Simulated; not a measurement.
Values are calculated unless marked as measured or tabulated.
All-electron atom: Lv0.5+ in [Rn] 5f14 6d10 7s2 7p(up 1.75, down 1.75) (fractional occupations, a model configuration). Level of theory: scalar-relativistic Kohn-Sham, BLYP, spin-polarised, spherical densities, finite nucleus; Fermi nuclear charge, rms radius 6.12 fm (estimated from 0.836 A^(1/3) + 0.57 fm) (a radial shooting solver on a logarithmic mesh with Libxc functionals).

Radial electron density D(r) = 4 pi r^2 rho(r):

| r (bohr) | D(r) (e/bohr) |
|---|---|
| 0.0008151 | 71.12 |
| 0.0009565 | 82.16 |
| 0.001122 | 94.22 |
| 0.001317 | 107.2 |
| 0.001546 | 120.8 |
| 0.001814 | 134.8 |
| 0.002129 | 148.6 |
| 0.002478 | 160.9 |
| 0.002908 | 172.4 |
| 0.003413 | 181.4 |
| 0.004005 | 187.1 |
| 0.0047 | 188.8 |
| 0.005515 | 186.2 |
| 0.006472 | 179.8 |
| 0.007535 | 171.2 |
| 0.008842 | 161.7 |
| 0.01038 | 155.1 |
| 0.01218 | 154.7 |
| 0.01429 | 163.4 |
| 0.01677 | 181.5 |
| 0.01968 | 206.0 |
| 0.02291 | 229.0 |
| 0.02688 | 244.6 |
| 0.03155 | 244.5 |
| 0.03702 | 228.7 |
| 0.04345 | 206.8 |
| 0.05099 | 194.3 |
| 0.05983 | 202.5 |
| 0.06965 | 225.4 |
| 0.08174 | 245.3 |
| 0.09592 | 239.4 |
| 0.1126 | 207.6 |
| 0.1321 | 176.3 |
| 0.155 | 171.9 |
| 0.1819 | 188.7 |
| 0.2118 | 192.5 |
| 0.2485 | 162.4 |
| 0.2916 | 115.0 |
| 0.3422 | 85.17 |
| 0.4016 | 81.87 |
| 0.4713 | 84.52 |
| 0.5531 | 75.37 |
| 0.6439 | 58.43 |
| 0.7556 | 42.38 |
| 0.8867 | 32.12 |
| 1.041 | 25.20 |
| 1.221 | 19.10 |
| 1.433 | 13.56 |
| 1.682 | 9.136 |
| 1.958 | 6.114 |
| 2.297 | 3.953 |
| 2.696 | 2.516 |
| 3.164 | 1.538 |
| 3.713 | 0.8663 |
| 4.357 | 0.4287 |
| 5.113 | 0.1779 |
| 5.952 | 0.06280 |
| 6.985 | 0.01619 |
| 8.197 | 0.003087 |
| 9.619 | 0.0004165 |

D(r) has 5 maxima, at r = 0.00463, 0.0291, 0.0858, 0.202, 0.460 bohr, and minima at 0.0113, 0.0522, 0.147, 0.380 bohr, inside which lie 1.76, 10.45, 30.32, 62.92 electrons.

Cost: the calculation behind this needed 0.32 s (wall time) on one thread (processor not recorded).
